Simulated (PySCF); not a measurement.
H$_{3}$AlCl$_{3}$N, charge +1, doublet, geometry from GFN2-xTB (such geometries of metal compounds can be far from the true shape) (a state made from the parent by changing its charge; the spin is typed, not shown lowest); CCSD(T)/STO-3G in PySCF.

Input for PySCF:
```python
from pyscf import gto, scf, cc

mol = gto.M(
    atom='''
Al    0.000850   -0.011766   -0.012495
Cl    1.983085    0.463069    0.297457
Cl   -0.908628   -1.046014    1.521771
Cl   -1.139055    1.477021   -0.869770
N     0.102927   -1.424570   -1.512813
H    -0.821250   -1.769121   -1.787264
H     0.648163   -2.246330   -1.237916
H     0.539714   -1.058882   -2.363478
''',
    basis='sto-3g',
    charge=1,
    spin=1,
    verbose=4,
)

mf = scf.UHF(mol)
mf.kernel()

mycc = cc.CCSD(mf, frozen=21)
mycc.kernel()
et = mycc.ccsd_t()
print('E(CCSD(T)) = %.10f' % (mycc.e_tot + et))
```

The log (banner, timings and long lists left out):

```
PySCF version 2.14.0

[INPUT] verbose = 4
[INPUT] num. atoms = 8
[INPUT] num. electrons = 73
[INPUT] charge = 1
[INPUT] spin (= nelec alpha-beta = 2S) = 1
[INPUT] symmetry False subgroup None
[INPUT] Mole.unit = angstrom
[INPUT] Symbol           X                Y                Z      unit          X                Y                Z       unit  Magmom
[INPUT]  1 Al     0.000850000000  -0.011766000000  -0.012495000000 AA    0.001606267206  -0.022234517582  -0.023612127926 Bohr   0.0
[INPUT]  2 Cl     1.983085000000   0.463069000000   0.297457000000 AA    3.747487531733   0.875073586776   0.562112263835 Bohr   0.0
[INPUT]  3 Cl    -0.908628000000  -1.046014000000   1.521771000000 AA   -1.717058069111  -1.976679982461   2.875730414305 Bohr   0.0
[INPUT]  4 Cl    -1.139055000000   1.477021000000  -0.869770000000 AA   -2.152501990816   2.791165170231  -1.643627091363 Bohr   0.0
[INPUT]  5 N      0.102927000000  -1.424570000000  -1.512813000000 AA    0.194503840823  -2.692047145272  -2.858802247682 Bohr   0.0
[INPUT]  6 H     -0.821250000000  -1.769121000000  -1.787264000000 AA   -1.551937579799  -3.343154171217  -3.377439472295 Bohr   0.0
[INPUT]  7 H      0.648163000000  -2.246330000000  -1.237916000000 AA    1.224850554076  -4.244948485394  -2.339322205217 Bohr   0.0
[INPUT]  8 H      0.539714000000  -1.058882000000  -2.363478000000 AA    1.019911645594  -2.000996978232  -4.466326121435 Bohr   0.0

nuclear repulsion = 425.954594136846
number of shells = 26
number of NR pGTOs = 132
number of NR cGTOs = 44
basis = sto-3g
ecp = {}

******** <class 'pyscf.scf.uhf.UHF'> ********
method = UHF
initial guess = minao
damping factor = 0
level_shift factor = 0
DIIS = <class 'pyscf.scf.diis.CDIIS'>
diis_start_cycle = 1
diis_space = 8
diis_damp = 0
SCF conv_tol = 1e-09
SCF conv_tol_grad = None
SCF max_cycles = 50
direct_scf = True
direct_scf_tol = 1e-13
number electrons alpha = 37  beta = 36
Set gradient conv threshold to 3.16228e-05
init E= -1657.8126987039

cycle= 1 E= -1657.97131022281  delta_E= -0.159  |g|= 0.407  |ddm|= 2.24
cycle= 2 E= -1658.13522903654  delta_E= -0.164  |g|= 0.24  |ddm|= 1.17
cycle= 3 E= -1658.17268098899  delta_E= -0.0375  |g|= 0.0635  |ddm|= 0.287
cycle= 4 E= -1658.18408316538  delta_E= -0.0114  |g|= 0.0384  |ddm|= 0.211
cycle= 5 E= -1658.1900275596  delta_E= -0.00594  |g|= 0.0229  |ddm|= 0.176
cycle= 6 E= -1658.19286806757  delta_E= -0.00284  |g|= 0.0127  |ddm|= 0.154
cycle= 7 E= -1658.19366129452  delta_E= -0.000793  |g|= 0.00274  |ddm|= 0.115
cycle= 8 E= -1658.19368669994  delta_E= -2.54e-05  |g|= 0.00133  |ddm|= 0.0138
cycle= 9 E= -1658.19369445013  delta_E= -7.75e-06  |g|= 0.000546  |ddm|= 0.0139
cycle= 10 E= -1658.1936948788  delta_E= -4.29e-07  |g|= 0.000217  |ddm|= 0.00305
cycle= 11 E= -1658.19369495435  delta_E= -7.56e-08  |g|= 3.9e-05  |ddm|= 0.00125
cycle= 12 E= -1658.1936949575  delta_E= -3.14e-09  |g|= 1.53e-05  |ddm|= 0.000166
cycle= 13 E= -1658.1936949589  delta_E= -1.4e-09  |g|= 1.68e-05  |ddm|= 9.94e-05
cycle= 14 E= -1658.19369495687  delta_E= 2.03e-09  |g|= 8.19e-06  |ddm|= 0.000185
cycle= 15 E= -1658.19369495652  delta_E= 3.52e-10  |g|= 2.11e-06  |ddm|= 0.000122
Extra cycle  E= -1658.19369495653  delta_E= -1.23e-11  |g|= 1.49e-06  |ddm|= 7.4e-06
converged SCF energy = -1658.19369495653  <S^2> = 0.75298422  2S+1 = 2.002982

******** <class 'pyscf.cc.uccsd.UCCSD'> ********
CC2 = 0
CCSD nocc = (np.int64(16), np.int64(15)), nmo = (23, 23)
frozen orbitals 21
max_cycle = 50
direct = 0
conv_tol = 1e-07
conv_tol_normt = 1e-06
diis_space = 6
diis_start_cycle = 0
diis_start_energy_diff = 1e+09
Init t2, MP2 energy = -0.110068557532819
Init E_corr(UCCSD) = -0.110068557537942
cycle = 1  E_corr(UCCSD) = -0.12821820004918  dE = -0.0181496425  norm(t1,t2) = 0.0755676
cycle = 2  E_corr(UCCSD) = -0.135121829857801  dE = -0.00690362981  norm(t1,t2) = 0.0260132
cycle = 3  E_corr(UCCSD) = -0.138645261996219  dE = -0.00352343214  norm(t1,t2) = 0.0110443
cycle = 4  E_corr(UCCSD) = -0.13882804706074  dE = -0.000182785065  norm(t1,t2) = 0.00219163
cycle = 5  E_corr(UCCSD) = -0.138807169709608  dE = 2.08773511e-05  norm(t1,t2) = 0.00111156
cycle = 6  E_corr(UCCSD) = -0.138804895216873  dE = 2.27449273e-06  norm(t1,t2) = 0.000441621
cycle = 7  E_corr(UCCSD) = -0.138798894073489  dE = 6.00114338e-06  norm(t1,t2) = 0.000183881
cycle = 8  E_corr(UCCSD) = -0.13879878031208  dE = 1.13761409e-07  norm(t1,t2) = 9.41152e-05
cycle = 9  E_corr(UCCSD) = -0.138799805831875  dE = -1.0255198e-06  norm(t1,t2) = 4.37634e-05
cycle = 10  E_corr(UCCSD) = -0.138799722120999  dE = 8.37108766e-08  norm(t1,t2) = 1.32247e-05
cycle = 11  E_corr(UCCSD) = -0.138799520307915  dE = 2.01813084e-07  norm(t1,t2) = 5.64183e-06
cycle = 12  E_corr(UCCSD) = -0.138799413307388  dE = 1.07000527e-07  norm(t1,t2) = 3.77848e-06
cycle = 13  E_corr(UCCSD) = -0.138799412647718  dE = 6.5966968e-10  norm(t1,t2) = 3.64884e-06
cycle = 14  E_corr(UCCSD) = -0.1387993691798  dE = 4.34679183e-08  norm(t1,t2) = 3.76642e-06
cycle = 15  E_corr(UCCSD) = -0.138799370118218  dE = -9.38417649e-10  norm(t1,t2) = 3.30777e-06
cycle = 16  E_corr(UCCSD) = -0.138799393188007  dE = -2.30697897e-08  norm(t1,t2) = 2.6945e-06
cycle = 17  E_corr(UCCSD) = -0.138799422443481  dE = -2.92554735e-08  norm(t1,t2) = 2.01245e-06
cycle = 18  E_corr(UCCSD) = -0.138799395223169  dE = 2.72203118e-08  norm(t1,t2) = 1.17257e-06
cycle = 19  E_corr(UCCSD) = -0.138799390341656  dE = 4.88151339e-09  norm(t1,t2) = 1.10334e-06
cycle = 20  E_corr(UCCSD) = -0.138799391298333  dE = -9.56677321e-10  norm(t1,t2) = 1.12705e-06
cycle = 21  E_corr(UCCSD) = -0.13879938978024  dE = 1.51809257e-09  norm(t1,t2) = 1.13256e-06
cycle = 22  E_corr(UCCSD) = -0.138799390030435  dE = -2.50194504e-10  norm(t1,t2) = 1.13591e-06
cycle = 23  E_corr(UCCSD) = -0.138799387929715  dE = 2.10071971e-09  norm(t1,t2) = 1.136e-06
cycle = 24  E_corr(UCCSD) = -0.138799394709518  dE = -6.7798025e-09  norm(t1,t2) = 1.15562e-06
cycle = 25  E_corr(UCCSD) = -0.138799387891873  dE = 6.817645e-09  norm(t1,t2) = 1.03281e-06
cycle = 26  E_corr(UCCSD) = -0.13879938773971  dE = 1.52163171e-10  norm(t1,t2) = 1.03868e-06
cycle = 27  E_corr(UCCSD) = -0.138799387588053  dE = 1.51656604e-10  norm(t1,t2) = 1.02798e-06
cycle = 28  E_corr(UCCSD) = -0.138799387588562  dE = -5.08565412e-13  norm(t1,t2) = 1.0329e-06
cycle = 29  E_corr(UCCSD) = -0.138799387530345  dE = 5.82160986e-11  norm(t1,t2) = 1.03779e-06
cycle = 30  E_corr(UCCSD) = -0.13879938562595  dE = 1.90439503e-09  norm(t1,t2) = 1.04989e-06
cycle = 31  E_corr(UCCSD) = -0.138799386134283  dE = -5.08332321e-10  norm(t1,t2) = 1.0825e-06
cycle = 32  E_corr(UCCSD) = -0.138799386461157  dE = -3.26874389e-10  norm(t1,t2) = 1.04567e-06
cycle = 33  E_corr(UCCSD) = -0.138799383909012  dE = 2.55214538e-09  norm(t1,t2) = 1.03386e-06
cycle = 34  E_corr(UCCSD) = -0.138799385679279  dE = -1.77026699e-09  norm(t1,t2) = 1.10329e-06
cycle = 35  E_corr(UCCSD) = -0.138799383510733  dE = 2.16854534e-09  norm(t1,t2) = 8.69837e-07
UCCSD converged
E(UCCSD) = -1658.332494340039  E_corr = -0.1387993835107334
UCCSD(T) correction = -0.0045395882958255
E(CCSD(T)) = -1658.3370339283
```
